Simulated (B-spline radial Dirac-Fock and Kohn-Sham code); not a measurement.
Ionisation of each subshell: No³⁰⁺

System: nobelium as No³⁰⁺, configuration [Xe] 4f14 5d4; nuclear rms radius 5.8989 fm (A = 259).

Model: ΔSCF Dirac-Fock with Breit, self-energy and vacuum polarisation, finite nucleus, configuration average. Program: a radial atomic solver. Electron correlation is not included. Energies are counted from the vacuum level.

All terms are in eV, carry their sign (relaxation lowers the binding energy) and add up to the binding energy; ⟨r⟩ is the mean radius of the orbital in the initial state.

```
subshell  −ε (Koopmans)  relaxation    Breit      QED  binding energy  ⟨r⟩ (bohr)
      1s       151272.0     -100.52  -694.05  -372.10        150105.3       0.012
      2s        30348.6      -54.10   -91.64   -66.11         30136.7       0.048
   2p1/2        29383.7      -60.82  -151.79    -8.98         29162.1       0.038
   2p3/2        22891.5      -52.27   -73.65    -9.43         22756.1       0.050
      3s         8641.1      -25.72   -19.30   -15.45          8580.7       0.125
   3p1/2         8198.4      -27.57   -32.05    -2.58          8136.2       0.117
   3p3/2         6646.6      -23.15   -14.69    -2.67          6606.1       0.138
   3d3/2         5967.1      -27.07   -13.75     0.97          5927.3       0.118
   3d5/2         5675.6      -25.69    -9.26     0.29          5641.0       0.124
      4s         2989.5       -7.68    -5.06    -4.30          2972.5       0.269
   4p1/2         2781.5       -7.97    -8.35    -0.62          2764.6       0.265
   4p3/2         2346.8       -6.09    -3.43    -0.68          2336.6       0.302
   4d3/2         2021.0       -6.62    -2.86     0.30          2011.8       0.295
   4d5/2         1943.8       -6.10    -1.71     0.12          1936.1       0.306
   4f5/2         1518.0       -7.20    -0.66     0.31          1510.4       0.286
   4f7/2         1496.3       -6.91    -0.12     0.23          1489.5       0.291
      5s         1301.8       -1.15    -1.58    -1.31          1297.7       0.525
   5p1/2         1205.8       -1.17    -2.46    -0.17          1202.0       0.534
   5p3/2         1073.9       -0.84    -1.01    -0.20          1071.8       0.593
      5d          921.9       -0.73    -0.57     0.06           920.7       0.632
```

For the deepest level, K (1s), the Breit terms make up -0.462 % of the binding energy, QED -0.248 % and orbital relaxation -0.067 %.

Spin-orbit splittings: 2p 6406.0 eV, 3p 1530.1 eV, 3d 286.3 eV, 4p 428.0 eV, 4d 75.76 eV, 4f 20.94 eV, 5p 130.1 eV.

Going to the tabulated ground configuration of the next ion removes an electron from O4,5 (5d), computed at 920.7 eV. NIST lists 934 ± 4 eV as the ionisation energy of this species (theoretical), +13.31 eV from the computed value. Where a p, d or f shell is open in either ion the computed value averages over both j values and all terms, while the table refers to the lowest levels; that difference holds spin-orbit splitting (largest in heavy or highly charged ions), term energies where several electrons share open shells, and correlation, and it can reach 10 % or more.
